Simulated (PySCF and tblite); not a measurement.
Results of a calculation; reference values are marked as such.
**Conformer ensemble of C6H12O, numbered as in [CH3:1][C@H:2]1[CH2:3][CH2:4][CH2:5][O:6][CH2:7]1**

The ensemble was built from 90 distance-geometry starts (ETKDG and KDG, MMFF94s, GFN2-xTB) and rests on PBE0-D3(BJ)/def2-SVP geometries. Free energies are PBE0-D3(BJ)/def2-TZVP single points with GFN2-xTB rigid-rotor and vibrational terms (modes under about 100 cm⁻¹ blended into free rotors). Symmetry numbers and mirror images are counted. Conformers within 4 kcal/mol (GFN2-xTB free energy) were kept, 7 at most. GIAO shieldings: PBE0/pcSseg-1. Couplings: B3LYP/pcSseg-1 with pcJ-1 on H (gas phase; spin-dipole term only for pairs with B, N, F, Si or P). Couplings are for ¹H. Shifts are against TMS (¹H), TMS (¹³C) at the same level; of two unlike H on one atom, a is the less shielded. Programs: PySCF with density fitting and tblite.

The 6-ring runs over atoms 2–3–4–5–6–7.

| conformer | shape | symmetry | E(GFN2) kcal/mol | E(DFT) kcal/mol | G(298.15 K) kcal/mol | weight % | dipole D |
| --- | --- | --- | --- | --- | --- | --- | --- |
| 1 | 6-ring chair (all substituents equatorial) | C1 | 0.00 | 0.00 | 0.00 | 92.7 | 1.34 |
| 2 | 6-ring chair (C1 axial) | C1 | 0.86 | 1.35 | 1.51 | 7.3 | 1.36 |

Weights (%) against temperature:

| T (K) | 1 | 2 | S(mix) cal/mol/K |
| --- | --- | --- | --- |
| 200 | 97.6 | 2.4 | 0.22 |
| 250 | 95.3 | 4.7 | 0.38 |
| 298.15 | 92.7 | 7.3 | 0.52 |
| 350 | 89.9 | 10.1 | 0.65 |
| 400 | 87.5 | 12.6 | 0.75 |

Averaged shifts at 298.15 K. ¹H: 3.76 (H5a, 1H), 3.71 (H7a, 1H), 3.11 (H5b, 1H), 2.74 (H7b, 1H), 1.61 (H3a, 1H), 1.49 (H4a, 1H), 1.28 (H2, 1H), 1.23 (H4b, 1H), 0.83 (H3b, 1H), 0.75 (H1, 3H) ppm. ¹³C: 76.0 (C7), 69.0 (C5), 34.2 (C3), 32.2 (C2), 28.2 (C4), 19.1 (C1) ppm.

Averaged couplings (Hz): ²J(H1,H1) -14.1, ³J(H1,H2) 7.5, ³J(H2,H3b) 11.7, ³J(H2,H3a) 4.2, ⁴J(H2,H4b) -0.7, ³J(H2,H7a) 4.6, ³J(H2,H7b) 10.4, ²J(H3b,H3a) -14.5, ³J(H3b,H4a) 13.3, ³J(H3b,H4b) 4.5, ⁴J(H3b,H5a) -0.6, ⁴J(H3b,H7a) -0.5, ³J(H3a,H4a) 4.4, ³J(H3a,H4b) 4.0, ⁴J(H3a,H5a) 1.5, ⁴J(H3a,H5b) -0.7, ⁴J(H3a,H7a) 1.9, ⁴J(H3a,H7b) -0.6, ²J(H4a,H4b) -14.7, ³J(H4a,H5a) 5.0, ³J(H4a,H5b) 12.3, ³J(H4b,H5a) 2.6, ³J(H4b,H5b) 2.7, ²J(H5a,H5b) -12.9, ⁴J(H5a,H7b) -0.7, ⁴J(H5b,H7a) -0.8, ²J(H7a,H7b) -12.8.

Coordinates of conformer 1 (Å):

```xyz
19

C     2.200    0.155   -0.526
C     0.865    0.208    0.196
C    -0.220    0.907   -0.623
C    -1.567    0.834    0.087
C    -1.879   -0.605    0.469
O    -0.853   -1.169    1.243
C     0.379   -1.189    0.575
H     2.554    1.167   -0.779
H     2.119   -0.412   -1.469
H     2.976   -0.327    0.089
H     0.990    0.768    1.141
H    -0.296    0.408   -1.608
H     0.065    1.953   -0.825
H    -1.538    1.444    1.006
H    -2.373    1.238   -0.546
H    -2.799   -0.671    1.068
H    -2.036   -1.208   -0.452
H     1.097   -1.683    1.248
H     0.307   -1.809   -0.347
```

Shifts are unscaled: against experiment ¹³C can be off by 15 ppm or more and ¹H by 0.8 ppm.

Search and properties took 6.5 min on 1 thread of AMD EPYC 7571, on a host shared with other jobs (rough), launched as `OMP_NUM_THREADS=1 python ens_run.py task.json out`.
